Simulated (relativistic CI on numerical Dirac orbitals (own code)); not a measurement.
# Energy levels of Og⁵³⁺

Calculated at this level of theory: Dirac-Coulomb-Breit CI, separate exchange-only KLI orbitals for each configuration, model QED (radiative potential, 1s self-energy scaled to tabulated hydrogen-like ionisation energies up to Z = 110 and extrapolated), unscaled Slater integrals (own radial code, finite nucleus).

CI space (outside the closed core [Kr] 4d10): 4f14 5s2 5p3, 4f14 5s2 5p2 5d, 4f14 5s 5p4, 4f14 5s2 5p 5d2, 4f14 5p5, 4f14 5s2 5p2 5f, 4f14 5s 5p3 5d, 4f14 5s2 5p2 5g, 4f14 5s2 5p 5f2, 4f14 5s 5p3 5f, 4f14 5p3 5d2, 4f12 5s2 5p5, 4f14 5s2 5p 5d 5f, 4f14 5s 5p3 5g, 4f14 5s2 5p2 6s, 4f14 5s2 5p 5g2, 4f13 5s2 5p4, 4f14 5s 5p2 5d2, 4f14 5s2 5p 5d 6s, 4f14 5p4 5d, 4f13 5s 5p5, 4f14 5p3 5f2, 4f14 5s2 5p 5d 5g, 4f14 5s2 5p2 6p, 4f14 5s 5p2 5d 5f, 4f14 5s2 5p 5f 6s, 4f14 5p4 5f, 4f14 5s2 5p 5f 5g, 4f14 5p3 5g2, 4f14 5s 5p2 5d 6s, 4f13 5s2 5p2 5d2, 4f14 5s2 5p2 6d, 4f14 5s2 5p 6s2, 4f14 5s 5p3 6s, 4f14 5p4 6s, 4f13 5s2 5p3 5d. Levels of other configurations are missing.

```tsv
No.	Configuration	Term	J	E (10³ cm⁻¹)	%	Next component (%)	Landé g
41	4f14 5s 5p3 5d	2F°	7/2	6213.9	35	26 4D°	1.225
42	4f14 5s 5p3 5d	2D°	3/2	6221.1	36	24 2P°	1.122
43	4f14 5s2 5p3	2P°	3/2	6256.3	49	27 2D°	1.317
44	4f14 5s 5p3 5d	4D°	7/2	6268.7	40	28 2F°	1.251
45	4f14 5s2 5p 5d2	2P°	1/2	6300.4	45	36 4D°	0.651
46	4f14 5s 5p3 5d	2P°	1/2	6307.0	47	33 4D°	0.716
47	4f14 5s2 5p 5d2	2D°	3/2	6328.9	41	31 4F°	0.806
48	4f14 5s 5p3 5d	2P°	3/2	6332.3	32	20 4P°	1.329
49	4f14 5s 5p3 5d	2D°	5/2	6351.9	36	26 2F°	1.108
50	4f14 5s2 5p 5d2	4G°	7/2	6690.4	51	19 2G°	1.014
51	4f14 5s2 5p 5d2	2D°	5/2	6703.2	24	20 4D°	1.053
52	4f14 5s2 5p 5d2	2H°	9/2	6715.5	53	28 2G°	1.003
53	4f14 5s2 5p 5d2	4D°	3/2	6722.3	42	25 2D°	1.145
54	4f14 5s2 5p 5d2	4P°	1/2	6731.8	49	27 4D°	1.785
55	4f14 5s2 5p 5d2	4D°	5/2	6831.5	26	26 2D°	1.140
56	4f14 5s2 5p 5d2	2F°	7/2	6833.9	43	26 2G°	1.093
57	4f14 5s2 5p 5d2	2P°	3/2	6863.5	33	23 4D°	1.327
58	4f14 5s2 5p2 5f	2G°	7/2	7029.7	56	38 4G°	0.932
59	4f14 5s2 5p2 5f	4G°	5/2	7032.0	47	26 2D°	0.888
60	4f14 5s2 5p2 5f	4F°	3/2	7045.6	73	15 2D°	0.550
61	4f14 5s2 5p2 5f	2F°	5/2	7092.7	56	16 2D°	0.996
62	4f14 5s2 5p2 5f	2H°	9/2	7093.7	48	23 4G°	1.025
63	4f14 5s2 5p2 5f	2D°	3/2	7115.8	54	27 4D°	0.975
64	4f14 5s2 5p2 5f	2F°	7/2	7123.2	27	25 4D°	1.153
65	4f14 5s2 5p2 5f	2P°	1/2	7126.1	64	35 4D°	0.433
66	4f14 5s2 5p2 6p	2P°	3/2	7147.3	35	19 4D°	1.323
67	4f14 5s2 5p 5d2	4D°	7/2	7159.6	22	21 4f14 5s2 5p2 5f 2G°	1.207
68	4f14 5s2 5p2 5f	4G°	9/2	7171.4	32	26 2G°	1.162
69	4f14 5s 5p2 5d2	4F	3/2	7173.0	44	24 6G	0.504
70	4f14 5s2 5p2 5f	4F°	9/2	7194.5	42	33 2G°	1.206
71	4f14 5s 5p4	4P	3/2	7200.8	81	14 2D	1.573
72	4f14 5s2 5p2 5f	2D°	5/2	7204.2	37	33 4D°	1.186
73	4f14 5s2 5p2 5f	2H°	11/2	7212.9	65	35 4G°	1.148
74	4f14 5s2 5p2 5f	2F°	7/2	7212.9	50	25 2G°	1.088
75	4f14 5s 5p2 5d2	4F	5/2	7212.9	23	19 2F	1.050
76	4f14 5s2 5p2 5f	2P°	3/2	7243.4	34	18 2D°	1.233
77	4f14 5s2 5p2 5f	2D°	5/2	7245.8	34	27 2F°	1.071
78	4f14 5s 5p2 5d2	4P	1/2	7270.9	43	18 6D	2.164
79	4f14 5s 5p4	2D	5/2	7275.7	67	30 4P	1.318
80	4f13 5s2 5p4	2G°	9/2	7314.6	49	39 4F°	1.191
81	4f13 5s2 5p4	4G°	11/2	7315.3	68	32 2H°	1.205
82	4f13 5s2 5p4	2F°	7/2	7319.6	49	25 4D°	1.170
83	4f13 5s2 5p4	2D°	3/2	7324.5	56	26 2P°	0.971
84	4f13 5s2 5p4	2D°	5/2	7334.8	48	27 2F°	1.124
85	4f14 5s2 5p 5d2	2F°	5/2	7342.8	28	20 4f14 5s2 5p2 5f 2F°	1.025
86	4f14 5s2 5p2 5f	2D°	3/2	7351.7	20	20 2P°	1.181
87	4f14 5s2 5p2 5f	2G°	9/2	7357.4	27	19 4f14 5s2 5p 5d2 2G°	1.095
88	4f14 5s 5p4	2P	1/2	7359.5	63	34 4P	1.345
89	4f14 5s 5p4	2D	3/2	7361.3	47	44 2P	1.074
90	4f14 5s2 5p 5d2	4D°	7/2	7361.9	19	19 2F°	1.197
91	4f14 5s2 5p 5d2	2P°	1/2	7375.5	70	21 4D°	0.660
92	4f13 5s2 5p4	2F°	7/2	7402.7	72	18 4F°	1.136
93	4f14 5s 5p2 5d2	4F	7/2	7709.0	28	13 6F	1.199
94	4f13 5s2 5p4	2F°	5/2	7711.9	36	19 4F°	0.993
95	4f14 5s 5p2 5d2	4F	5/2	7719.5	22	13 4P	1.198
96	4f13 5s2 5p4	4D°	3/2	7723.4	44	32 2D°	0.916
97	4f13 5s2 5p4	4D°	1/2	7727.0	68	32 2P°	0.192
98	4f13 5s2 5p4	2G°	9/2	7728.8	40	30 2H°	1.061
99	4f13 5s2 5p4	2G°	7/2	7730.1	37	24 4F°	1.040
100	4f14 5s 5p2 5d2	4P	3/2	7738.8	30	23 6D	1.564
101	4f14 5s 5p2 5d2	2G	9/2	7748.9	28	22 4F	1.160
102	4f14 5s 5p2 5d2	2G	7/2	7780.9	31	20 4H	0.946
103	4f14 5s 5p2 5d2	2F	5/2	7784.9	26	18 4G	1.076
104	4f14 5s 5p2 5d2	2P	3/2	7806.0	20	20 2D	1.085
105	4f13 5s2 5p4	2F°	5/2	7808.6	71	19 4F°	0.863
106	4f14 5s2 5p2 5d	2D	3/2	7817.3	27	25 4P	1.188
107	4f14 5s 5p2 5d2	2P	1/2	7828.2	26	21 4D	1.383
108	4f14 5s2 5p2 5d	4D	5/2	7830.4	27	27 2F	1.158
109	4f14 5s2 5p2 5d	4P	1/2	7835.9	37	20 2P	1.626
110	4f14 5s2 5p2 5d	2F	7/2	7837.8	41	28 2G	1.102
```

Energies count from the lowest computed level; ° marks odd parity.

The mean weight of the leading LS term, summed over parents, in these 70 levels is 42 %, and that of the leading jj configuration (from the same eigenvectors) 91 %, so jj coupling describes them better and the LS labels are nominal.

At this charge energies of transitions that change n are usually good to better than 1 %, and those within a shell (Δn = 0) to a few per cent.

LS names give the leading component of a level, which can be under half, so a name can repeat, a term be missing and a line seem to break the LS rules.

Cost: the calculation behind this took 5.2 s on one thread (processor not recorded).
